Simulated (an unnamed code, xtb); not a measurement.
# Relative energy of two structures of CH4BCaF

We compare a, a singlet given by its coordinates, with b, a singlet given by its coordinates. Both are isolated molecules in the gas phase, relaxed with BLYP-D3(BJ)/def2-SVP.

a (Å):

```xyz
8

C    -0.1296    1.3062   -1.2777
B    -0.6653    1.3080    0.0945
Ca    0.6457   -0.9211   -0.3813
F     1.1096   -2.8270   -0.5827
H     0.0035    0.7804    1.0266
H     0.9483    1.1533   -1.5422
H    -0.6707    1.7459   -2.1312
H    -1.7728    1.6801    0.4219
```

Close contacts (Å): C1–B2 1.47, C1–Ca3 2.52, B2–Ca3 2.63, Ca3–F4 1.97, C1–H6 1.12, C1–H7 1.10, B2–H5 1.26, B2–H8 1.21, Ca3–H5 2.30, Ca3–H6 2.40.

b (Å):

```csv
atom,x (Å),y (Å),z (Å)
C,-0.9653,2.1751,1.0037
B,-0.2426,1.1970,0.1837
Ca,-1.5636,-0.0024,2.2038
F,-0.9248,-0.1045,0.0176
H,-0.5239,3.1446,1.2808
H,-2.0783,2.1916,1.0670
H,0.8977,1.1605,-0.2214
H,-2.9405,-0.6784,3.5157
```

Close contacts (Å): C1–B2 1.47, C1–Ca3 2.56, B2–Ca3 2.70, B2–F4 1.48, Ca3–F4 2.28, C1–H5 1.10, C1–H6 1.11, B2–H7 1.21, Ca3–H6 2.52, Ca3–H8 2.02.

Question: Estimate which is lower in electronic energy at CCSD(T)/def2-TZVP, and by roughly how much.

Answer: The CCSD(T)/def2-TZVP calculation puts structure a lower, by 0.884 eV.

How the difference moves with the method:

```json
{"level": "BLYP-D3(BJ)/def2-SVP", "geometry": "BLYP-D3(BJ)/def2-SVP", "E(b) − E(a) (eV)": "+0.904", "departure from the last row (eV)": "+0.020", "job, with rough time for the two": "optimisation, 33 s"}
{"level": "HF/def2-TZVP", "geometry": "BLYP-D3(BJ)/def2-SVP", "E(b) − E(a) (eV)": "+0.608", "departure from the last row (eV)": "−0.276", "job, with rough time for the two": "part of the CCSD(T) run"}
{"level": "MP2/def2-TZVP", "geometry": "BLYP-D3(BJ)/def2-SVP", "E(b) − E(a) (eV)": "+0.949", "departure from the last row (eV)": "+0.065", "job, with rough time for the two": "part of the CCSD(T) run"}
{"level": "CCSD(T)/def2-TZVP", "geometry": "BLYP-D3(BJ)/def2-SVP", "E(b) − E(a) (eV)": "+0.884", "departure from the last row (eV)": "", "job, with rough time for the two": "single point, 55 s"}
```

The levels shown agree on the order. The largest departure from CCSD(T)/def2-TZVP is that of HF/def2-TZVP, 0.276 eV. Levels run at GFN2-xTB geometries aren't shown.

With harmonic frequencies from BLYP-D3(BJ)/def2-SVP (ideal gas, rigid rotor, one conformer each, 298.15 K, 1 atm): on the last row, ΔE + ΔZPE = +0.800 eV. A mode under 50 cm⁻¹ makes harmonic enthalpies and free energies unreliable, so none is given.

The correlated steps freeze 8 core orbitals; the last core shell of Ca is correlated, in a basis made for valence electrons. Programs: unnamed code; the last row on 2 threads of Arm Neoverse V2 on a shared host.
